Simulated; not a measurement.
The numbers below are computed, except where a source is named.
Question: These are the eigenvalues of the occupied orbitals of an atom or ion with whole-number occupations (eV). Code: a radial shooting solver on a logarithmic mesh with Libxc functionals. Model: non-relativistic Kohn-Sham, exchange-only LDA, spin-polarised, spherical densities, point nucleus.

orbital  eigenvalue
1s up     -148286.3
1s down   -148286.3
2s up     -26732.56
2s down   -26732.47
2p up     -26028.92
2p down   -26028.84
3s up     -7183.892
3s down   -7183.839
3p up     -6823.877
3p down   -6823.828
3d up     -6148.589
3d down   -6148.523
4s up     -2018.335
4s down   -2018.257
4p up     -1841.082
4p down   -1841.001
4d up     -1507.114
4d down   -1507.024
4f up     -1036.134
4f down   -1036.051
5s up     -492.6434
5s down   -492.4781
5p up     -415.4098
5p down   -415.2382
5d up     -274.9854
5d down   -274.7883
5f up      -95.9881
5f down    -95.6794
6s up      -84.7236
6s down    -83.5630
6p up      -59.4759
6p down    -58.1787
6d up      -20.3731
6d down    -18.7271
7s up      -10.8286
7d up       -1.0675

Which element is it, and in what charge state? The configuration may be excited. Open shells, if any, are filled with parallel spins first.

Answer: Z = 111, roentgenium, charge 0: Rg in [Rn] 5f14 6d8 7s1 7d2. The list shows which subshells hold electrons but not how many an open one holds; the 1s level, -5449.4 hartree, gives Z - s = 104.4 by -(Z - s)^2/2, which with screening narrows Z to a few neighbours, and the depths of the outer levels then fix element, charge and occupations together.

Time and hardware: the run behind this took 0.31 s on one thread (processor not recorded).
